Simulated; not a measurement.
Reactions of C2H4F2Se (`CC(F)(F)[SeH]`).

Isolated molecules relaxed with PBE0-D4/def2-TZVP; ΔE leaves out vibrations. CCSD(T)/CBS is the MP2 limit (def2-TZVPP, def2-QZVPP) plus CCSD(T) − MP2 in def2-TZVPP, frozen cores. This one scheme is used for every species. Functionals use def2-TZVPP. B3LYP here is the variant with VWN-RPA as its local correlation; programs differ in this. Elements past krypton have def2 core potentials. For In, Se outer-core shells are correlated without core-valence functions, which leaves a few kJ/mol of doubt a bond. Scalar relativity is left out up to krypton. One conformer a species, not always the lowest.

```json
{"reaction": "`CC(F)(F)[SeH]` + CH₃OH → `COC(C)(F)F` + H₂Se", "B3LYP-D4 (kJ/mol)": "-37", "MP2/CBS(def2) (kJ/mol)": "-31", "PBE0-D4 (kJ/mol)": "-39", "ωB97M-V (kJ/mol)": "-43"}
{"reaction": "`CC(F)(F)[SeH]` + `N[SiH2][SiH3]` → `N[SiH]([SiH3])[SeH]` + `CC(F)F`", "B3LYP-D4 (kJ/mol)": "-124", "MP2/CBS(def2) (kJ/mol)": "-132", "PBE0-D4 (kJ/mol)": "-128", "ωB97M-V (kJ/mol)": "-123"}
{"reaction": "`CC(F)(F)[SeH]` + H₂O → `CC(O)(F)F` + H₂Se", "B3LYP-D4 (kJ/mol)": "-40", "MP2/CBS(def2) (kJ/mol)": "-28", "PBE0-D4 (kJ/mol)": "-43", "ωB97M-V (kJ/mol)": "-46"}
{"reaction": "`CC(F)(F)[SeH]` + BH₃ → `B[SeH]` + `CC(F)F`", "B3LYP-D4 (kJ/mol)": "-151", "MP2/CBS(def2) (kJ/mol)": "-154", "PBE0-D4 (kJ/mol)": "-159", "ωB97M-V (kJ/mol)": "-149"}
{"reaction": "`CC(F)(F)[SeH]` + `FBF` → `FB(F)[SeH]` + `CC(F)F`", "B3LYP-D4 (kJ/mol)": "-102", "MP2/CBS(def2) (kJ/mol)": "-103", "PBE0-D4 (kJ/mol)": "-108", "ωB97M-V (kJ/mol)": "-102"}
{"reaction": "`CC(F)(F)[SeH]` + `OPO` → `OP(O)[SeH]` + `CC(F)F`", "B3LYP-D4 (kJ/mol)": "-87", "MP2/CBS(def2) (kJ/mol)": "-85", "PBE0-D4 (kJ/mol)": "-88", "ωB97M-V (kJ/mol)": "-80"}
{"reaction": "`CC(F)(F)[SeH]` + `[Cl][InH][Cl]` → `[Cl][In]([Cl])[SeH]` + `CC(F)F`", "B3LYP-D4 (kJ/mol)": "-158", "MP2/CBS(def2) (kJ/mol)": "-169", "PBE0-D4 (kJ/mol)": "-159", "ωB97M-V (kJ/mol)": "-153"}
```

**Question.** Give the CCSD(T)/CBS values in the same order. (Estimate.)

**Answer.** The calculation gave: -37, -127, -35, -154, -103, -82, -163 kJ/mol.

Largest T1 diagnostic: 0.013, for `OPO`.

Wall-clock times of runs on species here (3 to 12 atoms): PBE0-D4/def2-TZVPP single point (17 runs), 0.2 to 7.5 s each; B97M-V/def2-TZVPP single point (16 runs), 0.55 to 15 s each; wB97M-V/def2-TZVPP single point (17 runs), 0.55 to 19 s each; PBE0-D4/def2-TZVP relaxation (17 runs), 0.8 to 93 s each; MP2/def2-QZVPP single point (10 runs), 6 to 33 s each; PBE0-D4/def2-TZVP vibrational analysis (15 runs), 0.8 s to 3.9 min each. They ran on 2 to 4 threads of various AMD EPYC, Arm Neoverse and Intel Xeon processors (where recorded). Some hosts were shared, so the times are rough. The program was a development build.
